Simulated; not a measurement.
Reactions of CH6AlBOS (`C[O][AlH][BH]S`).

Computed with an electronic-structure code on PBE0-D4/def2-TZVP structures; ΔE is electronic, products minus reactants. CCSD(T)/CBS adds triple-zeta CCSD(T) − MP2 to the extrapolated MP2 energy (def2 sets, frozen cores). This one scheme is used for every species, atoms too. Functionals use def2-TZVPP. B3LYP here is the variant with VWN-RPA as its local correlation; programs differ in this. Open shells (•) are unrestricted, without spin–orbit coupling. Spin–orbit coupling would lower the free atoms: a little for Al, B, C, O, S. Bonds to Se are less sure, by a few kJ/mol each and by 10 to 20 or more in all where they break to atoms, as the def2 sets lack core-valence functions. Scalar relativity is left out up to krypton. Each species was taken in one conformer, which may not be the lowest. Close contacts that the SMILES don't draw, and that count in the energies: Cl···Al 2.55 Å in `C[O][AlH][CH2]Cl`.

```
                                                            reaction  B3LYP-D4 (kJ/mol)  PBE-D4 (kJ/mol)  CCSD/CBS(def2) (kJ/mol)  B2PLYP (kJ/mol)
            `C[O][AlH][BH]S` + `CCCCl` → `C[O][AlH][CH2]Cl` + `CCBS`                -52              -47                      -49              -53
                   `C[O][AlH][BH]S` → Al• + B• + C• + 6 H• + O• + S•               3783             3841                     3727             3742
                   `C[O][AlH][BH]S` + H₂Se → `C[O][AlH][SeH]` + `BS`               -144             -136                     -149             -150
             `C[O][AlH][BH]S` + `C[SeH]` → `C[Se][AlH][BH]S` + CH₃OH                 15                2                       10               17
                         `C[O][AlH][BH]S` + H₂ → `C[O][AlH2]` + `BS`                -41              -28                      -45              -48
           `C[O][AlH][BH]S` + `N[SiH3]` → `[SiH3]NBS` + `C[O][AlH2]`               -135             -123                     -133             -137
                     `C[O][AlH][BH]S` + HCl → `C[O][AlH][Cl]` + `BS`               -193             -177                     -196             -200
         `C[O][AlH][BH]S` + `O[SiH2]F` → `F[SiH2]OBS` + `C[O][AlH2]`               -141             -122                     -135             -140
                                `C[O][AlH][BH]S` → `B[O][AlH][CH2]S`               -109              -91                     -114             -112
`C[O][AlH][BH]S` + `[OH][AlH][Cl]` → `SB[O][AlH][Cl]` + `C[O][AlH2]`               -147             -127                     -143             -148
```

Problem. Give the CCSD(T)/CBS values in the same order. (Estimate.)

Solution. Computed: -50, 3782, -148, 7, -38, -131, -193, -132, -111, -139 kJ/mol.

Largest T1 diagnostic: 0.018, for Al•.

Wall times of runs on species here (2 to 11 atoms): PBE-D4/def2-TZVPP single point (21 runs), 0.1 to 5 s each on 2 to 4 threads; PBE0-D4/def2-TZVPP single point (21 runs), 0.05 to 8.5 s each on 2 to 4 threads; B3LYP-D4/def2-TZVPP single point (21 runs), 0.1 to 11 s each on 2 to 4 threads; CCSD(T)/def2-TZVPP single point (21 runs), 0.1 s to 7.6 min each on 2 to 4 threads, plus one NVIDIA H100 GPU for one of the runs; PBE0-D4/def2-TZVP relaxation (21 runs), 0.15 s to 2.5 min each on 2 to 4 threads; PBE0-D4/def2-TZVP vibrational analysis (15 runs), 0.15 s to 4.3 min each on 2 to 4 threads. They ran on various AMD EPYC, Arm Neoverse and Intel Xeon processors (where recorded). Some hosts and some GPUs were shared, so the times are rough. The program was a development build.
